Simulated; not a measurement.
`C[NH][Ti]([F])([NH]C)[NH]C`, one more setting.

```yaml
crystal:
  periodic: [false, false, false]
  atoms:
    - {symbol: C, position_ang: [2.098715, 1.494919, 0.719249]}
    - {symbol: N, position_ang: [1.395121, 0.432189, 0.036653]}
    - {symbol: Ti, position_ang: [-0.511259, -0.094424, 0.420961]}
    - {symbol: F, position_ang: [-0.623688, -0.055635, 2.211239]}
    - {symbol: N, position_ang: [-1.687193, 0.959513, -0.434519]}
    - {symbol: C, position_ang: [-1.271095, 1.898970, -1.366267]}
    - {symbol: N, position_ang: [-0.508001, -1.797056, -0.280817]}
    - {symbol: C, position_ang: [-0.224540, -3.130532, 0.307523]}
    - {symbol: H, position_ang: [3.076336, 0.974824, 1.200304]}
    - {symbol: H, position_ang: [1.461956, 1.974317, 1.548777]}
    - {symbol: H, position_ang: [2.546195, 2.030287, -0.014752]}
    - {symbol: H, position_ang: [1.885345, -0.338124, -0.521233]}
    - {symbol: H, position_ang: [-2.553889, 1.188811, -0.029270]}
    - {symbol: H, position_ang: [-0.148481, 1.999947, -1.756710]}
    - {symbol: H, position_ang: [-1.862001, 1.838827, -2.351734]}
    - {symbol: H, position_ang: [-1.398088, 3.165493, -1.032621]}
    - {symbol: H, position_ang: [-1.335671, -2.025456, -0.980024]}
    - {symbol: H, position_ang: [0.331879, -3.702396, -0.336997]}
    - {symbol: H, position_ang: [0.287270, -2.685154, 1.303980]}
    - {symbol: H, position_ang: [-1.152376, -3.809775, 0.798020]}
basis:
  gaussian: {orbitals: pcseg-2}
magnetization: {spin_polarized: true, initial_magnetization: 2}
hamiltonian: {xc: {name: BLYP}}
scf: {lower_state_search: light}
output: {forces: true}
```

```sh
$ dft run in.yaml --threads 4 --pin off --events-out ev --progress --plain --max-ram 46080MiB --backend cuda --devices 0, --max-vram 37GiB
```

It prints (some lines left out):

```
Functional definition: BLYP
2152 factors; their error is unknown
mean field evaluation 1: about -33573.3734 eV, gradient 9.2e1 eV
mean field evaluation 2: about -33252.5197 eV, gradient 2.2e2 eV
mean field evaluation 4: about -33603.4097 eV, gradient 3.4e1 eV
mean field evaluation 8: about -33607.9376 eV, gradient 1.8e1 eV
mean field evaluation 16: about -33609.5490 eV, gradient 4.5e0 eV
mean field evaluation 32: about -33609.5521 eV, gradient 5.3e-5 eV
mean field -33609.55210852 eV, -1235.1282586154 hartree, gradient 2.6e-6 eV, S^2 2.003987; 10 other end points of the search recorded, 0 dependent functions left out
reference -33609.55268350 eV, -1235.1282797455 hartree; 42, 40 occupied and 392, 394 virtual orbitals, 2152 factors
Total energy: -33609.55268350 eV, -1235.1282797455 hartree
Atom 0 at     2.098715     1.494919     0.719249 Å, force     0.535757    -3.945216     3.304543 eV/Å
Atom 1 at     1.395121     0.432189     0.036653 Å, force     0.390798    -0.745693    -0.169374 eV/Å
Atom 2 at    -0.511259    -0.094424     0.420961 Å, force     1.571894    -0.073605     2.396015 eV/Å
Atom 3 at    -0.623688    -0.055635     2.211239 Å, force    -0.062496     0.308687     1.526741 eV/Å
Atom 4 at    -1.687193     0.959513    -0.434519 Å, force    -0.431560     1.309859    -0.849538 eV/Å
Atom 5 at    -1.271095     1.898970    -1.366267 Å, force     0.648591     4.773571    -3.328212 eV/Å
Atom 6 at    -0.508001    -1.797056    -0.280817 Å, force    -3.454639    -4.967864    -3.678471 eV/Å
Atom 7 at    -0.224540    -3.130532     0.307523 Å, force    -1.964971     2.673559     5.553878 eV/Å
Atom 8 at     3.076336     0.974824     1.200304 Å, force    -1.678372     1.055562    -0.328404 eV/Å
Atom 9 at     1.461956     1.974317     1.548777 Å, force     0.986103    -0.345598    -1.494457 eV/Å
Atom 10 at     2.546195     2.030287    -0.014752 Å, force     1.232820     2.878978    -2.117563 eV/Å
Atom 11 at     1.885345    -0.338124    -0.521233 Å, force     0.243205     1.487357     0.652337 eV/Å
Atom 12 at    -2.553889     1.188811    -0.029270 Å, force    -1.921036     0.416754     0.461668 eV/Å
Atom 13 at    -0.148481     1.999947    -1.756710 Å, force    -1.804122    -1.026438     1.257576 eV/Å
Atom 14 at    -1.862001     1.838827    -2.351734 Å, force     0.421022     0.230082     0.867459 eV/Å
Atom 15 at    -1.398088     3.165493    -1.032621 Å, force     0.038261    -2.924121    -0.468469 eV/Å
Atom 16 at    -1.335671    -2.025456    -0.980024 Å, force     1.997208     1.038510     0.857215 eV/Å
Atom 17 at     0.331879    -3.702396    -0.336997 Å, force     1.690628    -1.643742    -1.213130 eV/Å
Atom 18 at     0.287270    -2.685154     1.303980 Å, force    -0.141895    -2.162581    -1.734993 eV/Å
Atom 19 at    -1.152376    -3.809775     0.798020 Å, force     1.702803     1.661937    -1.494821 eV/Å
Dipole moment:     0.426670     0.061622    -0.368490 e Å
```

Run time 31 s (4 threads of an AMD EPYC 7R13 on a shared host and a share of an NVIDIA H100 80 GB); peak host memory 1.3 GiB.
